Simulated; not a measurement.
Polarisability of the curium ion Cm4+, [Rn] 5f6, at imaginary frequency. Method: scalar-relativistic Kohn-Sham, LB94 model potential, spin-polarised, spherical densities, finite nucleus; open shells are filled with parallel spins first (spin-orbit coupling, left out, can overturn this in heavy ions); Fermi nuclear charge, rms radius 5.8153 fm; computed with a radial shooting solver on a logarithmic mesh with Libxc functionals. Response by self-consistent Sternheimer equations with the Hartree and adiabatic LDA kernel, the relativistic mass of each level held fixed and spin-orbit coupling left out.

w (hartree)  alpha1(iw) (bohr^3)
0.00266                    6.432
0.0143                     6.430
0.0360                     6.424
0.0697                     6.403
0.118                      6.351
0.186                      6.242
0.280                      6.035
0.413                      5.682
0.605                      5.132
0.892                      4.336
1.35                       3.297
2.12                       2.160
3.59                       1.160
6.94                      0.4609
17.5                      0.1067

Static values: alpha1 = 6.432 bohr^3 (0.9531 angstrom^3; uncoupled 12.69). C6 = 44.17, triple-dipole C9 = 197.0 atomic units. One-pole (London) frequency 4 C6 / (3 alpha1^2) = 1.424 hartree, against 2.042 for minus the highest occupied eigenvalue.

The run behind this took 2.4 s of wall time on one thread (processor not recorded).
